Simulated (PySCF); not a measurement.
# C2H2BrN3: full NMR table

| Property | Result |
| --- | --- |
| Formula | C2H2BrN3 |
| SMILES | Brc1cn[nH]n1 |
| Point group of the computed structure | Cs |
| Degrees of unsaturation | 3 |
| Carbon signals | 2 |
| Proton signals | 2 |

Atoms are numbered as in `[Br:1][c:2]1[cH:3][n:4][nH:5][n:6]1`. Each H is labelled by its parent atom.

PySCF 2.14 calculation with PBE0-D3(BJ)/def2-SVP structure, B3LYP/pcJ-1 (pcSseg-1 on Br) coupling constants and σ from GIAO-PBE0/pcSseg-1; relativity neglected, no solvent, one computed conformer.

References, each an isolated molecule treated in the same way: TMS for 1H (σref 31.27) and 13C (σref 184.41); NH3 for 15N (σref 265.67).

```tsv
carbon	δC, type	δH (multiplicity, J in Hz)	HMBC from (abs. J ≥ 3 Hz)	span of the C tensor (ppm)
C2	143.2, C	–	H(C3)	129
C3	140.3, CH	7.60 (s)	–	163
```

Other nuclei:
| atoms | nucleus | environment | δ (ppm) | σ (ppm) |
| --- | --- | --- | --- | --- |
| H(N5) | 1H | hydrogen on a pyrrole-type ring nitrogen | 10.45 | 20.82 |
| N4 | 15N | pyridine-type nitrogen of an azole | 364.3 | -98.6 |
| N6 | 15N | pyridine-type nitrogen of an azole | 357.1 | -91.4 |
| N5 | 15N | pyrrole-type ring nitrogen | 261.2 | 4.5 |

Selected couplings (Hz, signed; the shortest-range and largest first, 30 at most; isotopes 13C, 1H, 15N): 1J(C3,H(C3)) 211.9, 1J(C2,C3) 64.5, 1J(N5,N6) -15.2, 1J(N4,N5) -14.3, 1J(C2,N6) 1.1, 2J(N4,H(C3)) -14.6, 2J(C2,N5) -6.4, 2J(C2,N4) 2.7, 2J(C3,N6) 1.8, 2J(N4,N6) -1.5, 2J(C3,N5) -1.4, 3J(N5,H(C3)) -10.5.

1. Carbon types of the structure: 1 × C, 1 × CH, leaving 1 H on heteroatoms.
2. δC 143.2: aromatic carbon bearing bromine.
3. δC 140.3: aromatic CH next to a ring nitrogen; the adjacent pyridine-type nitrogen withdraws density from it.
4. δH 10.45: hydrogen on a pyrrole-type ring nitrogen; exchangeable, gas-phase position.
5. δH 7.60: hydrogen on an aromatic CH next to a ring nitrogen; the ring current deshields protons in the ring plane.

Spin–orbit coupling is missing: it shields a carbon bonded to bromine, so the measured shift of such a carbon is lower than the computed one. The OH or NH signal is concentration- and solvent-dependent in practice; the value given is the gas-phase one. Shifts are as computed. Against solution values, carbons near 30 ppm lie about +2 ppm off and those near 130 ppm about +5 ppm; carbons on Br a further +13 ppm. Of 1313 compounds with measured shifts, 239 miss one by over three times the rms of a fit or turn the order of signals round; such compounds aren't used in these exercises. Experimental scales use liquid or dissolved standards, which lie at an offset from isolated NH3 (liquid NH3: subtract about 20 ppm). Unscaled 15N shifts of sp2 nitrogen come out 20 to 40 ppm too high even then.

Run times: of two timed runs behind this (inputs of 8 atoms), the shorter took 13 s of wall time and the longer 39 s, on one thread of Arm Neoverse V2. Among them: PBE0/pcSseg-1 NMR shielding, 13 s. The hosts were shared with other jobs.
